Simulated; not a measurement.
Reactions of ClH$_{7}$OSi$_{3}$ (`O[SiH2][SiH2][SiH2]Cl`).

Isolated molecules relaxed with PBE0-D4/def2-TZVP; ΔE leaves out vibrations. CCSD(T)/CBS is the MP2 limit (def2-TZVPP, def2-QZVPP) plus CCSD(T) − MP2 in def2-TZVPP, frozen cores. This one scheme is used for every species. DFT in def2-TZVPP. For Ge outer-core shells are correlated without core-valence functions, which leaves a few kJ/mol of doubt a bond. Scalar relativity is left out up to krypton. Each species was taken in one conformer, which may not be the lowest.

| reaction | r2SCAN-D4 (eV) | MP2/CBS(def2) (eV) |
| --- | --- | --- |
| `O[SiH2][SiH2][SiH2]Cl` + `C[NH][GeH2][Cl]` → `C[N]([SiH2]Cl)[GeH2][Cl]` + `O[SiH2][SiH3]` | -0.59 | -0.76 |
| `O[SiH2][SiH2][SiH2]Cl` + H–F → `O[SiH2][SiH2]F` + `[SiH3]Cl` | -1.12 | -1.18 |
| `O[SiH2][SiH2][SiH2]Cl` + `O[Si](O)(O)S` → `O[SiH2]S[Si](O)(O)O` + `[SiH3][SiH2]Cl` | -0.87 | -0.97 |
| `O[SiH2][SiH2][SiH2]Cl` + `S[SiH2]Cl` → `O[SiH2]S[SiH2]Cl` + `[SiH3][SiH2]Cl` | -0.80 | -0.94 |
| `O[SiH2][SiH2][SiH2]Cl` → `O[SiH2][SiH2]Cl` + `[SiH2]` | 2.76 | 2.66 |
| `O[SiH2][SiH2][SiH2]Cl` + `O[SiH](Cl)Cl` → `Cl[SiH2]O[SiH](Cl)Cl` + `O[SiH2][SiH3]` | -1.08 | -1.21 |
| `O[SiH2][SiH2][SiH2]Cl` + `C=N` → `C=N[SiH2][SiH2]O` + `[SiH3]Cl` | -0.26 | -0.37 |
| `O[SiH2][SiH2][SiH2]Cl` + `N[Si](O)(O)O` → `O[SiH2]N[Si](O)(O)O` + `[SiH3][SiH2]Cl` | -0.82 | -0.93 |
| `O[SiH2][SiH2][SiH2]Cl` + H₂O → `O[SiH2]O` + `[SiH3][SiH2]Cl` | -1.15 | -1.22 |
| `O[SiH2][SiH2][SiH2]Cl` + `CCS` → `CCS[SiH2]Cl` + `O[SiH2][SiH3]` | -0.60 | -0.71 |

Q: Give the CCSD(T)/CBS values in the same order. (An estimate is asked.)

A: Computed: -0.68, -1.14, -0.87, -0.83, 2.50, -1.16, -0.28, -0.88, -1.16, -0.62 eV.

Largest T1 diagnostic: 0.014, for `[SiH2]`.

Wall-clock times of runs on species here (2 to 14 atoms): PBE0-D4/def2-TZVPP single point (24 runs), 0.15 to 10 s each on 2 to 4 threads, plus one NVIDIA H100 GPU for 4 of the runs; PBE0-D4/def2-TZVP vibrational analysis (15 runs), 0.8 s to 3.1 min each on 2 to 4 threads. They ran on various AMD EPYC, Arm Neoverse and Intel Xeon processors (where recorded). Some hosts and some GPUs were shared, and the program was a development build.
